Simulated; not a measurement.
The thallium ion Tl2+, 79 electrons, occupied as [Kr] 4d10 4f14 5s2 5p4 5d10 6s1 6d2 (not the ground configuration). All-electron calculation, scalar-relativistic Kohn-Sham, r2SCAN, spin-unpolarised, spherical densities, finite nucleus; meta-GGA in the generalised Kohn-Sham scheme; Fermi nuclear charge, rms radius 5.4759 fm. Program: a radial shooting solver on a logarithmic mesh with Libxc functionals.

X-ray form factor f0, the Fourier transform of the density (f0(0) = 79):

sin(theta)/lambda (1/angstrom),f0 (electrons)
0.05,77.784
0.1,74.915
0.15,71.535
0.2,68.027
0.25,64.418
0.3,60.795
0.4,54.013
0.5,48.245
0.6,43.440
0.8,35.773
1,29.671
1.25,23.733
1.5,19.582
2,15.058

The calculation behind this took 0.22 s (wall time) on one thread (processor not recorded).
